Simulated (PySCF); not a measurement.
# Levels of Cm⁵⁹⁺ from EOM-EA-GCCSD

Reference: closed-shell Cm⁶⁰⁺, [Kr]; one electron is added. Calculated with PySCF 2.14, two-component X2C-1e with screened spin-orbit coupling, an uncontracted even-tempered set (18 s from 4.5 bohr⁻², ratio 2.6; 16 p from 5.9 bohr⁻², ratio 2.6; 11 d from 5.9 bohr⁻², ratio 2.6; 5 f from 6.1 bohr⁻², ratio 2.8); frozen [Ar] 3d10; the 112 highest virtual spinors dropped; of the others 74 kept and the rest restored at second order. No Breit or QED terms. Binding energies in eV.

```json
{"level": "4d3/2", "Koopmans": "3758.8", "second order": "3760.6", "EOM-CCSD": "3760.5"}
{"level": "4d5/2", "Koopmans": "3681.7", "second order": "3683.4", "EOM-CCSD": "3683.3"}
```

For comparison, the ionisation energy of Cm⁵⁹⁺ is 3758 ± 7 eV (theoretical estimate listed by NIST; NIST Atomic Spectra Database, ionization energies).

Run time: the PySCF run behind this took 10 s of wall time on one thread of Arm Neoverse V1. The host was shared with other jobs, which can slow a run. Work shared with other runs, such as the integrals, isn't counted.
